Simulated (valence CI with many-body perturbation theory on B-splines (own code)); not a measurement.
Forbidden lines of Fl XLI

Level of theory: valence CI with perturbative core correlation (CI+MBPT): six valence electrons over a frozen Dirac-Fock core [Xe] 4f14, radial functions for each j: 7 s, 7 p, 8 d, 6 f, 4 g, 1 h, with the one-electron correlation potential Σ1 (screened to all orders), the two-electron term Σ2, the three-electron term Σ3, Breit, model QED; selected single and double excitations, second order for the rest, scaled by the run's own slope (own B-spline code, finite nucleus).

No measured spectrum was set against this ion. As an estimate, large intervals hold to a few tenths of a per cent, small ones and those within an open d or f shell to about a per cent. Among the levels kept, up to 560 cm⁻¹ of a level comes from second order outside the variational space, and about a tenth of that is noise between levels of different J, which matters for small intervals. The list stops below the first excitations out of the core. Only levels of the ground parity were solved; by the run's estimate the other parity begins above the list, which can be wrong where configurations are misplaced. The start configuration was taken from a lighter ion of the sequence.

Lines 51 to 100 of 110 in falling wavelength, among levels below 1096000 cm⁻¹, chosen from the decays that carry over 1 % of a level's rate. Wavelengths and rates use the calculated energies. Electric multipoles are in the length gauge with retardation, E1 and E2 with the static RPA response of the core. M1 uses the relativistic operator with retardation. S is in atomic units (e²a₀⁴ for E2 and M2, e²a₀⁶ for E3), for M1 in squared Bohr magnetons. Weak lines are less certain than strong ones. Lines between different terms over intervals too small for the method are left out, as are lines whose strength nearly cancels. The highest levels of a list are the least certain.

Levels are named by their leading jj configuration (3d3/2^4 stands for four electrons in 3d with j = 3/2), which in mixed levels can hold well under half, so a name can repeat and another be missing. Letters in brackets count levels of one name in rising energy.

| λ vac (nm) | Upper | Lower | Type | A (s⁻¹) | S (a.u.) |
| --- | --- | --- | --- | --- | --- |
| 28.15 | (5d3/2^3 5d5/2^3) J=5 | (5d3/2^4 5d5/2^2) J=4 | M1 | 1.74e+05 | 1.58e+00 |
| 28.15 | (5d3/2^3 5d5/2^3) J=5 | (5d3/2^4 5d5/2^2) J=4 | E2 | 2.49e+03 | 4.32e-02 |
| 28.12 | (5d3/2^2 5d5/2^4) J=4 [b] | (5d3/2^3 5d5/2^3) J=3 [b] | M1 | 1.14e+05 | 8.44e-01 |
| 28.02 | (5d3/2^3 5d5/2^3) J=3 [b] | (5d3/2^4 5d5/2^2) J=2 | M1 | 7.48e+04 | 4.27e-01 |
| 27.99 | (5d3/2^2 5d5/2^4) J=2 [b] | (5d3/2^3 5d5/2^3) J=3 [b] | M1 | 2.21e+05 | 9.00e-01 |
| 27.92 | (5d3/2^3 5d5/2^3) J=6 | (5d3/2^4 5d5/2^2) J=4 | E2 | 3.19e+02 | 6.29e-03 |
| 27.88 | (5d3/2^2 5d5/2^4) J=6 | (5d3/2^3 5d5/2^3) J=6 | M1 | 3.34e+05 | 3.49e+00 |
| 27.83 | (5d3/2 5d5/2^5) J=1 | (5d3/2^2 5d5/2^4) J=0 [a] | M1 | 5.82e+05 | 1.40e+00 |
| 27.74 | (5d3/2 5d5/2^5) J=3 | (5d3/2^2 5d5/2^4) J=4 [b] | M1 | 2.15e+05 | 1.19e+00 |
| 27.73 | (5d3/2^2 5d5/2^4) J=4 [a] | (5d3/2^3 5d5/2^3) J=4 [a] | M1 | 1.11e+06 | 7.90e+00 |
| 27.66 | (5d3/2^2 5d5/2^4) J=6 | (5d3/2^3 5d5/2^3) J=5 | M1 | 1.45e+05 | 1.48e+00 |
| 27.65 | (5d3/2^2 5d5/2^4) J=4 [c] | (5d3/2^3 5d5/2^3) J=3 [c] | M1 | 3.29e+05 | 2.32e+00 |
| 27.63 | (5d3/2^2 5d5/2^4) J=2 [b] | (5d3/2^3 5d5/2^3) J=2 [a] | M1 | 3.81e+05 | 1.49e+00 |
| 27.56 | (5d3/2^2 5d5/2^4) J=4 [c] | (5d3/2^3 5d5/2^3) J=4 [b] | M1 | 2.46e+05 | 1.72e+00 |
| 27.41 | (5d3/2^2 5d5/2^4) J=3 [a] | (5d3/2^3 5d5/2^3) J=4 [a] | M1 | 4.60e+05 | 2.46e+00 |
| 27.35 | (5d3/2 5d5/2^5) J=1 | (5d3/2^2 5d5/2^4) J=2 [a] | M1 | 2.17e+06 | 4.93e+00 |
| 27.31 | (5d3/2 5d5/2^5) J=2 | (5d3/2^2 5d5/2^4) J=1 | M1 | 4.97e+05 | 1.88e+00 |
| 27.22 | (5d3/2^2 5d5/2^4) J=3 [a] | (5d3/2^3 5d5/2^3) J=3 [a] | M1 | 5.42e+05 | 2.83e+00 |
| 27.04 | (5d3/2 5d5/2^5) J=4 | (5d3/2^2 5d5/2^4) J=5 | M1 | 5.74e+05 | 3.79e+00 |
| 26.90 | (5d3/2 5d5/2^5) J=3 | (5d3/2^2 5d5/2^4) J=3 [b] | M1 | 1.72e+05 | 8.69e-01 |
| 26.76 | (5d3/2^2 5d5/2^4) J=5 | (5d3/2^3 5d5/2^3) J=4 [a] | M1 | 4.74e+04 | 3.70e-01 |
| 26.69 | (5d3/2^3 5d5/2^3) J=0 | (5d3/2^4 5d5/2^2) J=2 | E2 | 1.17e+04 | 1.41e-02 |
| 26.56 | (5d3/2^3 5d5/2^3) J=3 [b] | (5d3/2^4 5d5/2^2) J=4 | M1 | 2.24e+05 | 1.09e+00 |
| 26.56 | (5d3/2^3 5d5/2^3) J=3 [b] | (5d3/2^4 5d5/2^2) J=4 | E2 | 3.86e+03 | 3.19e-02 |
| 26.53 | (5d3/2^2 5d5/2^4) J=4 [b] | (5d3/2^3 5d5/2^3) J=5 | M1 | 4.56e+05 | 2.84e+00 |
| 26.40 | (5d3/2^2 5d5/2^4) J=1 | (5d3/2^3 5d5/2^3) J=1 [a] | M1 | 4.12e+05 | 8.44e-01 |
| 26.12 | (5d3/2 5d5/2^5) J=4 | (5d3/2^2 5d5/2^4) J=4 [a] | M1 | 9.57e+05 | 5.69e+00 |
| 25.75 | (5d3/2^2 5d5/2^4) J=2 [c] | (5d3/2^3 5d5/2^3) J=3 [b] | M1 | 4.30e+04 | 1.36e-01 |
| 25.72 | (5d3/2^2 5d5/2^4) J=3 [b] | (5d3/2^3 5d5/2^3) J=4 [a] | M1 | 6.78e+04 | 2.99e-01 |
| 25.63 | (5d3/2^3 5d5/2^3) J=1 [b] | (5d3/2^4 5d5/2^2) J=2 | M1 | 2.34e+04 | 4.37e-02 |
| 25.63 | (5d3/2 5d5/2^5) J=2 | (5d3/2^2 5d5/2^4) J=3 [a] | M1 | 6.33e+05 | 1.98e+00 |
| 25.53 | (5d3/2^2 5d5/2^4) J=2 [b] | (5d3/2^3 5d5/2^3) J=1 [a] | M1 | 1.66e+04 | 5.12e-02 |
| 25.44 | (5d3/2^2 5d5/2^4) J=2 [c] | (5d3/2^3 5d5/2^3) J=2 [a] | M1 | 4.90e+04 | 1.50e-01 |
| 25.31 | (5d3/2^3 5d5/2^3) J=4 [b] | (5d3/2^4 5d5/2^2) J=2 | E2 | 5.56e+02 | 4.64e-03 |
| 25.27 | (5d3/2 5d5/2^5) J=3 | (5d3/2^2 5d5/2^4) J=3 [a] | M1 | 6.29e+05 | 2.63e+00 |
| 25.26 | (5d3/2^3 5d5/2^3) J=2 [b] | (5d3/2^4 5d5/2^2) J=2 | M1 | 6.18e+04 | 1.85e-01 |
| 25.23 | (5d3/2^3 5d5/2^3) J=3 [c] | (5d3/2^4 5d5/2^2) J=2 | M1 | 1.00e+05 | 4.18e-01 |
| 25.00 | (5d3/2 5d5/2^5) J=3 | (5d3/2^2 5d5/2^4) J=4 [a] | M1 | 1.31e+05 | 5.31e-01 |
| 24.93 | (5d3/2^2 5d5/2^4) J=4 [c] | (5d3/2^3 5d5/2^3) J=3 [b] | M1 | 1.07e+04 | 5.53e-02 |
| 24.91 | (5d3/2^2 5d5/2^4) J=2 [d] | (5d3/2^3 5d5/2^3) J=3 [c] | M1 | 1.74e+05 | 4.99e-01 |
| 24.89 | (5d3/2^2 5d5/2^4) J=2 [d] | (5d3/2^3 5d5/2^3) J=2 [b] | M1 | 3.56e+04 | 1.02e-01 |
| 24.83 | (5d3/2^2 5d5/2^4) J=4 [b] | (5d3/2^3 5d5/2^3) J=3 [a] | M1 | 5.76e+04 | 2.94e-01 |
| 24.73 | (5d3/2^2 5d5/2^4) J=2 [b] | (5d3/2^3 5d5/2^3) J=3 [a] | M1 | 9.73e+04 | 2.73e-01 |
| 24.54 | (5d3/2^2 5d5/2^4) J=2 [d] | (5d3/2^3 5d5/2^3) J=1 [b] | M1 | 1.90e+05 | 5.20e-01 |
| 24.26 | (5d3/2 5d5/2^5) J=2 | (5d3/2^2 5d5/2^4) J=2 [a] | M1 | 2.35e+05 | 6.22e-01 |
| 24.11 | (5d3/2^3 5d5/2^3) J=4 [b] | (5d3/2^4 5d5/2^2) J=4 | M1 | 1.30e+04 | 6.09e-02 |
| 24.11 | (5d3/2^3 5d5/2^3) J=4 [b] | (5d3/2^4 5d5/2^2) J=4 | E2 | 2.71e+03 | 1.78e-02 |
| 24.06 | (5d3/2^3 5d5/2^3) J=2 [b] | (5d3/2^4 5d5/2^2) J=4 | E2 | 5.10e+03 | 1.84e-02 |
| 24.04 | (5d3/2^3 5d5/2^3) J=3 [c] | (5d3/2^4 5d5/2^2) J=4 | M1 | 8.75e+04 | 3.15e-01 |
| 23.93 | (5d3/2 5d5/2^5) J=3 | (5d3/2^2 5d5/2^4) J=2 [a] | M1 | 4.33e+04 | 1.54e-01 |

Time and hardware: the run behind this needed 39 min of wall time on one thread of Intel Xeon at 2.3 GHz. The host was shared with other jobs.
